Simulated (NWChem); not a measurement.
```csv
,SMILES,formula,geometry optimised at
A,O=C/C=N/[SiH3],C2H5NOSi,B3LYP/6-31G* (spherical d)
B,C(CC#C)(=O)O,C4H4O2,PBE-D3(BJ)/def2-SVP
C,O[SiH2][O][GeH3],GeSiH6O2,PBE0/def2-SVP
D,Cl[Si@H]1OC[SiH2]1,CH5ClOSi2,B3LYP/6-31G* (spherical d)
```

**Question.** Rank by dipole moment, lowest first, as NWChem gives it at PBE/def2-SVP. Flexible species stand in one conformer each, which need not be the lowest.

**Answer.** B (0.98 D), C (1.32 D), A (1.92 D), D (2.19 D)
